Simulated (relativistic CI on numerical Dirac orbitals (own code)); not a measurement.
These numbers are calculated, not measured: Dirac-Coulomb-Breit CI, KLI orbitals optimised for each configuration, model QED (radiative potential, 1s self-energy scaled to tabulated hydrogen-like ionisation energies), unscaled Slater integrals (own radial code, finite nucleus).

The strongest absorption lines from the ground level of an ion, among the configurations computed and to levels below about 1500 eV (vacuum wavelength in nm, gf): 1.4060 (0.00018), 2.0386 (0.00098), 3.6458 (2.2), 12.047 (0.26).

(1) Which ion is it?
A. Mt XLVIII
B. Md XL
C. Nh LII
D. Ts LVI

Results:

(1) A. Mt XLVIII has 62 electrons and the ground level 4f14.5s2 1S_0; the strongest line goes to 4f14.5s.5p 1P°_1. The pattern of lines fixes the number of electrons, and along that sequence the line energies rise steadily with the charge (about as its square where n changes within one kind of shell, about linearly where n is kept but much faster in heavy ions where fine structure, which grows about as Z⁴, sets the gap, and irregularly where shells cross), which fixes Z. Configurations outside the model, such as inner-shell arrays, can give stronger lines. At this charge energies of transitions that change n are usually good to better than 1 %, and those within a shell (Δn = 0) to a few per cent.

LS names give the leading component of a level, which can be under half, so a name can repeat, a term be missing and a line seem to break the LS rules.

Run time: the run behind this took 1.6 s on one thread of Arm Neoverse V2. The host was shared with other jobs.
